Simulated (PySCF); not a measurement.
## SMILES C[C@@]1(O)CC[AsH]C1, C5H11AsO

Molfile (atoms numbered from 1):
```
C5H11AsO
     RDKit          3D

 18 18  0  0  0  0  0  0  0  0999 V2000
   -1.9567   -0.2818    0.2573 C   0  0  0  0  0  0  0  0  0  0  0  0
   -0.4919    0.1481    0.1497 C   0  0  1  0  0  0  0  0  0  0  0  0
   -0.1660    1.0465    1.1982 O   0  0  0  0  0  0  0  0  0  0  0  0
    0.4552   -1.0589    0.1785 C   0  0  0  0  0  0  0  0  0  0  0  0
    1.8820   -0.5548   -0.0295 C   0  0  0  0  0  0  0  0  0  0  0  0
    1.7749    1.0491   -1.2171 As  0  0  0  0  0  3  0  0  0  0  0  0
   -0.1957    0.8962   -1.1437 C   0  0  0  0  0  0  0  0  0  0  0  0
   -2.1266   -0.8243    1.1872 H   0  0  0  0  0  0  0  0  0  0  0  0
   -2.2281   -0.9271   -0.5743 H   0  0  0  0  0  0  0  0  0  0  0  0
   -2.6006    0.5950    0.2459 H   0  0  0  0  0  0  0  0  0  0  0  0
   -0.3325    0.6113    2.0406 H   0  0  0  0  0  0  0  0  0  0  0  0
    0.3582   -1.6026    1.1227 H   0  0  0  0  0  0  0  0  0  0  0  0
    0.1700   -1.7369   -0.6294 H   0  0  0  0  0  0  0  0  0  0  0  0
    2.5069   -1.3344   -0.4729 H   0  0  0  0  0  0  0  0  0  0  0  0
    2.3364   -0.2671    0.9197 H   0  0  0  0  0  0  0  0  0  0  0  0
    1.8483    2.0497   -0.0990 H   0  0  0  0  0  0  0  0  0  0  0  0
   -0.5618    0.3260   -2.0015 H   0  0  0  0  0  0  0  0  0  0  0  0
   -0.6806    1.8722   -1.1439 H   0  0  0  0  0  0  0  0  0  0  0  0
  1  2  1  0
  2  3  1  1
  2  4  1  0
  4  5  1  0
  5  6  1  0
  6  7  1  0
  7  2  1  0
  1  8  1  0
  1  9  1  0
  1 10  1  0
  3 11  1  0
  4 12  1  0
  4 13  1  0
  5 14  1  0
  5 15  1  0
  6 16  1  0
  7 17  1  0
  7 18  1  0
M  END
```

Computed with TDDFT BHandHLYP/def2-SVPD circular dichroism and optical rotation, one conformer, gas phase in PySCF. Geometry: GFN2-xTB.

The molecule is flexible and this is one conformer; a measurement averages over conformers. The calculation is non-relativistic, which matters for the atoms heavier than Zn. States above about 7.6 eV (minus the energy of the highest occupied orbital) lie near or above the ionisation threshold and depend on the basis.

Stereocentres: C2 R.

**Question.** What is the specific rotation at 633, 589.3, 546, 436, 405, 365, 355 nm?

**Answer.** [α] in deg dm⁻¹ (g/mL)⁻¹:
```tsv
λ (nm)	origin-invariant length gauge	modified velocity gauge	length gauge (centre of mass)	isotropic polarisability (au)
633	-28.1	-26.9	-28.1	92.8
589.3	-33.2	-31.9	-33.2	93.2
546	-40.0	-38.4	-40.0	93.7
436	-71.8	-69.2	-71.8	95.6
405	-88.7	-85.6	-88.7	96.5
365	-122.7	-118.7	-122.7	98.2
355	-134.7	-130.4	-134.6	98.7
```

**Question.** And for the mirror image at 589.3 nm?

**Answer.** +33.2 deg dm⁻¹ (g/mL)⁻¹ (origin-invariant length gauge): the same size and the opposite sign.

**Question.** What is the molar rotation [Φ] = [α]·M/100 of the geometry above at 589.3 nm?

**Answer.** With M = 162.06 g/mol, -53.8 deg cm² dmol⁻¹ (origin-invariant length gauge).

The first excitation lies at 6.18 eV (200 nm) with R = -2.8 × 10⁻⁴⁰ esu² cm² (velocity form).

Timing: a run of the PySCF calculation behind this (18 atoms in its input) took 2 min of wall time on one thread of Arm Neoverse V1, with a peak memory of 1.1 GiB. The host was shared with other jobs.
